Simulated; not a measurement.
Reactions of `B[CH2][GeH2][CH3]`.

Isolated molecules relaxed with PBE0-D4/def2-TZVP; ΔE leaves out vibrations. CCSD(T)/CBS adds triple-zeta CCSD(T) − MP2 to the extrapolated MP2 energy (def2 sets, frozen cores). This one scheme is used for every species. Double bonds are as drawn, so ΔE can hold a change between cis and trans. DFT in def2-TZVPP. For Br, Ge, Se outer-core shells are correlated without core-valence functions, which leaves a few kJ/mol of doubt a bond. Scalar relativity is left out up to krypton. Each species was taken in one conformer, which may not be the lowest.

| reaction | HF/CBS(def2) (kcal/mol) | r2SCAN-D4 (kcal/mol) | MP2/CBS(def2) (kcal/mol) | PBE-D4 (kcal/mol) | CCSD(T)/CBS(def2) (kcal/mol) |
| --- | --- | --- | --- | --- | --- |
| `B[CH2][GeH2][CH3]` + `[NH2][AlH][OH]` → `B[O][AlH][NH2]` + `[CH3][GeH2][CH3]` | -35.2 | -28.3 | -27.3 | -26.6 | -27.9 |
| `B[CH2][GeH2][CH3]` + `CCCO` → `BOCCC` + `[CH3][GeH2][CH3]` | -34.5 | -30.3 | -30.0 | -29.3 | -30.3 |
| `B[CH2][GeH2][CH3]` + HBr → `[CH3][GeH2][CH2]Br` + BH₃ | 17.2 | 23.7 | 21.3 | 23.8 | 21.3 |
| `B[CH2][GeH2][CH3]` + `[SiH3]/C=C/Cl` → `B/C([SiH3])=C\Cl` + `[CH3][GeH2][CH3]` | -0.9 | 0.6 | 0.6 | 0.7 | 1.0 |
| `B[CH2][GeH2][CH3]` + `F[SiH2][SeH]` → `B[Se][SiH2]F` + `[CH3][GeH2][CH3]` | -15.3 | -14.2 | -15.2 | -14.2 | -14.8 |
| `B[CH2][GeH2][CH3]` + `CCBS` → `CCBSC` + `B[CH2][GeH3]` | 8.2 | 9.4 | 10.3 | 8.9 | 9.9 |
| `B[CH2][GeH2][CH3]` + `O[SiH2]F` → `BC[SiH](O)F` + `[CH3][GeH3]` | -6.1 | -5.0 | -2.3 | -4.2 | -3.3 |
| `B[CH2][GeH2][CH3]` + `[CH3][ZnH]` → `B[CH2][Zn][CH3]` + `[CH3][GeH3]` | -6.8 | -6.9 | -7.2 | -6.8 | -7.0 |
| `B[CH2][GeH2][CH3]` + `BO` → `B[O][GeH2][CH3]` + `BC` | -12.7 | -5.4 | -4.2 | -3.2 | -4.9 |
| `B[CH2][GeH2][CH3]` + `C=CCN` → `BNCC=C` + `[CH3][GeH2][CH3]` | -35.0 | -33.5 | -33.0 | -33.3 | -33.0 |

Largest T1 diagnostic: 0.014, for `[CH3][ZnH]`.

Wall times of runs on species here (2 to 14 atoms): PBE-D4/def2-TZVPP single point (26 runs), 0.55 to 4.5 s each on 2 to 4 threads; r2SCAN-D4/def2-TZVPP single point (26 runs), 0.9 to 8.5 s each on 2 to 4 threads; PBE0-D4/def2-TZVP relaxation (26 runs), 2 s to 2.6 min each on 2 to 4 threads, plus one NVIDIA H100 GPU for one of the runs; PBE0-D4/def2-TZVP vibrational analysis (18 runs), 3.5 s to 4.3 min each on 2 to 4 threads. They ran on various AMD EPYC, Arm Neoverse and Intel Xeon processors (where recorded). Some hosts and some GPUs were shared with other jobs. The program was a development build.
